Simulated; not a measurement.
GaMe2I (C₂H₆GaI). Total charge 0; singlet. Geometry r2SCAN-D4/def2-SVP.

```xyz
10

Ga   -0.531   -0.023    0.009
C     0.386   -1.746   -0.116
H     0.972   -1.922    0.802
H     1.094   -1.739   -0.961
H    -0.324   -2.574   -0.248
C     0.241    1.772    0.110
H     0.744    2.010   -0.843
H     1.002    1.818    0.905
H    -0.529    2.533    0.301
I    -3.055   -0.129    0.042
```

In the def2 sets I takes a core potential; there is no spin–orbit coupling. LC-ωPBE has ω = 0.4 bohr⁻¹.

**Question.** Estimate the orbital energies around the gap (eV) with PBE-D4/def2-SVP, PBE-D4/def2-TZVP, BLYP-D4/def2-TZVP, PBE0-D4/def2-TZVP, LC-ωPBE/def2-TZVP.

**Answer.** 
```csv
orbital,PBE-D4/def2-SVP,PBE-D4/def2-TZVP,BLYP-D4/def2-TZVP,PBE0-D4/def2-TZVP,LC-ωPBE/def2-TZVP
HOMO−5,-9.70,-9.81,-9.71,-11.34,-14.32
HOMO−4,-9.67,-9.77,-9.67,-11.28,-14.23
HOMO−3,-7.16,-7.23,-7.07,-8.48,-11.27
HOMO−2,-7.03,-7.08,-6.89,-8.19,-10.67
HOMO−1,-6.25,-6.37,-6.19,-7.47,-10.03
HOMO,-5.86,-6.00,-5.82,-7.12,-9.69
LUMO,-1.82,-1.91,-1.83,-1.13,0.91
LUMO+1,-0.81,-1.03,-1.00,-0.19,1.92
LUMO+2,0.49,0.16,0.19,0.91,2.89
LUMO+3,1.36,0.85,0.85,1.59,3.58
LUMO+4,2.34,1.79,1.80,2.54,4.49
LUMO+5,2.40,1.80,1.81,2.60,4.60
```

Wall time of the runs with 10 atoms in the input: PBE-D4/def2-SVP single point, 1.1 s; PBE-D4/def2-TZVP single point, 2.1 s; BLYP-D4/def2-TZVP single point, 2.2 s; LC-wPBE/def2-TZVP single point, 2.8 s; PBE0-D4/def2-TZVP single point, 3.5 s. They ran on 4 threads of Arm Neoverse V1. Each time covers all that its run computed. The hosts were shared, and the program was a development build.
